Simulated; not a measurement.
`B[Si](B)(C)[SiH3]` + `BO` → `BOB` + `B[SiH](C)[SiH3]` at 600 K and 1 bar (cleavage of the B–Si bond).

Isolated molecules relaxed with PBE0-D4/def2-TZVP; ΔE leaves out vibrations. CCSD(T)/CBS adds triple-zeta CCSD(T) − MP2 to the extrapolated MP2 energy (def2 sets, frozen cores). This one scheme is used for every species. Close contacts that the SMILES don't draw, and that count in the energies: H···B 1.31 Å in `B[Si](B)(C)[SiH3]`.

```csv
species,CCSD(T)/CBS energy (Eh),H − E (kJ/mol),S (J/(mol·K))
`B[Si](B)(C)[SiH3]`,-671.76307,362.2,509.7
`BO`,-101.80414,119.7,267.1
`BOB`,-127.21702,160.7,318.5
`B[SiH](C)[SiH3]`,-646.38404,312.6,486.6
```

H − E and S are ideal-gas, rigid-rotor, harmonic terms from PBE0-D4/def2-TZVP, for one conformer and one mirror image of each species. 1 Eh = 2625.50 kJ/mol, R = 8.31446 J/(mol·K).

Q: By hand: ΔE, ΔH, ΔS and ΔG.

A: ΔE = (-127.21702) + (-646.38404) − (-671.76307) − (-101.80414) = -0.03385 Eh = -88.9 kJ/mol. Δ(H − E) = 160.7 + 312.6 − 362.2 − 119.7 = -8.6, so ΔH = -97.5 kJ/mol. ΔS = 318.5 + 486.6 − 509.7 − 267.1 = 28.3 J/(mol·K). ΔG = -97.5 − 600 × (28.3)/1000 = -114.5 kJ/mol.

Q: By hand: the equilibrium constant, and the temperature at which ΔG would vanish if ΔH and ΔS stayed fixed.

A: log₁₀ K = −ΔG/(RT ln 10) = 10.0. ΔH and −TΔS have one sign here, so there is no such temperature.

ΔH outweighs TΔS. A doubt of 5 kJ/mol in ΔE shifts log₁₀ K by 0.4 here. Other conformers and mirror images would add mixing entropy, several J/(mol·K) or more a flexible species. These are equilibria of isolated gas molecules and say nothing of rates. Largest T1 diagnostic: 0.014 (customary marks: 0.02 for closed shells, 0.045 for open ones).

Wall-clock times of runs on species here (5 to 15 atoms): PBE0-D4/def2-TZVP relaxation (4 runs), 3.9 to 53 s each; PBE0-D4/def2-TZVP vibrational analysis (4 runs), 13 s to 3.2 min each. They ran on 2 to 4 threads of Arm Neoverse V1 or Intel Xeon Platinum 8259CL (where recorded). Some hosts were shared, so the times are rough. The program was a development build.
